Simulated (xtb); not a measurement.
H₄O₄Ti, charge +1, doublet, geometry from GFN2-xTB (such geometries of metal compounds can be far from the true shape) (the multiplicity is a formal guess). The structure is tetrahedral with straight Ti–O–H angles, and the smearing spreads the missing electron over three degenerate orbitals. A Jahn–Teller distortion, which would lift this degeneracy, isn't included.

Here is a job for xtb.
```
$ xtb mol.xyz --gfn 0 --chrg 1 --uhf 1 --etemp 1000 --json

# file mol.xyz
9

Ti    -0.00000000     0.00000000    -0.00000000
O      1.43074308    -0.32876389    -0.89434576
H      2.23426518    -0.51340154    -1.39662084
O      0.41940695     0.47142343     1.59900705
H      0.65495081     0.73618036     2.49702818
O     -0.87263985     1.27020904    -0.76159995
H     -1.36272462     1.98357334    -1.18932341
O     -0.97751018    -1.41286858     0.05693866
H     -1.52649136    -2.20635216     0.08891607
```

Problem. Give the partial charges in atom order at the level GFN0-xTB (xtb).

Solution. Ti1 1.73, O2 -0.72, H3 0.53, O4 -0.72, H5 0.53, O6 -0.72, H7 0.53, O8 -0.72, H9 0.53

Problem. What total energy (a free energy at this electronic temperature) does GFN0-xTB give?

Solution. -15.175888 Ha
